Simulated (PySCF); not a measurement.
A thermochemical cycle for At2

r²SCAN in PySCF with def2-SVP on every atom (core potentials on At), for the lowest determinant that a PBE0 search found; no spin–orbit coupling. At2, a singlet (closed shell), has De = 1.70 eV to neutral atoms, and At₂⁺, a doublet (π ↑), has De = 2.71 eV to At⁺ + At.

At the same level the At atom ionises at 9.97 eV.

**Question.** What is the adiabatic ionisation energy of the molecule, and does ionisation strengthen or weaken the bond?

**Answer.** IE = IE(At) + De(neutral) − De(ion) = 9.97 + 1.70 − 2.71 = 8.96 eV. De changes by +1.01 eV, so ionisation strengthens the bond.

Spin–orbit coupling is left out, which matters for elements this heavy, above all for dissociation energies. States were picked by a PBE0 search and need not be the measured ground states.
